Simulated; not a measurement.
Cm28+, 68 electrons, occupied as [Xe] 4f14.

All-electron calculation, non-relativistic Kohn-Sham, PBE, spin-polarised, spherical densities, point nucleus; relativity is left out, which matters for an element this heavy. Program: a radial shooting solver on a logarithmic mesh with Libxc functionals.

Energy parts (eV):
part                       energy
total                  -764086.71
kinetic                 763971.93
electron-nucleus      -1759779.54
Hartree                 243587.09
exchange-correlation    -11866.18

Orbitals (lengths in bohr, moments of r in powers of bohr; r(90%) holds 90 % of the orbital's charge):
orbital	occ.	eigenvalue (eV)	<r^2>	<r^4>	r(90%)	<1/r>
1s	2	-110511.9	0.0003312	2.761e-07	0.0280	95.44
2s	2	-19963.20	0.005067	0.00004285	0.101	22.68
2p	6	-19368.00	0.003716	0.00002649	0.0893	22.72
3s	2	-5654.048	0.03027	0.001354	0.237	8.974
3p	6	-5360.751	0.02754	0.001168	0.229	8.942
3d	10	-4813.951	0.02073	0.0007370	0.205	8.898
4s	2	-1988.043	0.1321	0.02455	0.487	4.130
4p	6	-1850.169	0.1316	0.02484	0.489	4.060
4d	10	-1593.044	0.1282	0.02473	0.491	3.924
4f	14	-1236.119	0.1149	0.02227	0.481	3.718
5s	2	-934.6086	0.4703	0.2977	0.903	2.118
5p	6	-874.6934	0.4908	0.3269	0.926	2.058

The highest occupied level is 5p at -874.69 eV. Virial ratio -V/T = 2.00015. Summed over all electrons, <r^2> = 8.296 bohr^2, which gives a Langevin (diamagnetic) susceptibility term of -6.57 x 10^-6 cm^3/mol. The electron density at the nucleus is 6.397e+05 e/bohr^3. The density falls to 0.001 e/bohr^3 at r = 1.50 bohr.

The calculation behind this took 0.2 s of wall time on one thread (processor not recorded).
